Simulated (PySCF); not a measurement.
Compound: C₃H₁₃NO₂Si₃.
SMILES: `CN(C)C(=O)[SiH2]O[SiH2][SiH3]`

Torsions of this conformer, `[CH3:1][N:2]([CH3:3])[C:4](=[O:5])[SiH2:6][O:7][SiH2:8][SiH3:9]`: C1–N2–C4–O5 0°, N2–C4–Si6–O7 -1°, C4–Si6–O7–Si8 -164°, Si6–O7–Si8–Si9 29°.

The closed-shell ground state was solved at several levels (PySCF, density fitting, gas phase, non-relativistic). Isolated species at its PBE0-D3(BJ)/def2-SVP geometry (one conformer only).

| level | basis functions | HOMO (eV) | LUMO (eV) | gap (eV) | dipole (D) |
| --- | --- | --- | --- | --- | --- |
| wB97X-D/def2-SVPD | 302 | -9.07 | 1.17 | 10.24 | 3.51 |
| HF/pcSseg-1 | 239 | -10.21 | 2.80 | 13.01 | 3.78 |

Problem. What might PBE0/pcSseg-1 (239 basis functions) give for the same quantities?

Solution. HOMO -7.13 eV, LUMO -0.47 eV, gap 6.66 eV, dipole 3.49 D.

Problem. Over all these levels, which gives the widest orbital gap and which the narrowest?

Solution. HF/pcSseg-1 (Hartree–Fock, all exact exchange) has the widest, 13.01 eV, and PBE0/pcSseg-1 (global hybrid, 25 % exact exchange) the narrowest, 6.66 eV. The two share the basis. From the narrowest to the widest the HOMO moves by -3.08 eV and the LUMO by +3.27 eV. The HOMO need not be the same orbital at Hartree–Fock and at DFT levels.

Problem. How far do the dipole and the HOMO energy spread over the levels?

Solution. The dipole runs from 3.49 to 3.78 D (mean 3.59 D) and the HOMO from -10.21 to -7.13 eV.

Wall times with 22 atoms in the input: HF/pcSseg-1 NMR shielding, 29 s; PBE0/pcSseg-1 NMR shielding, 51 s; TDDFT wB97X-D/def2-SVPD, 9.2 min. They ran on one thread of Arm Neoverse V2. This isn't a like-for-like benchmark. The hosts were shared, so the times are rough.
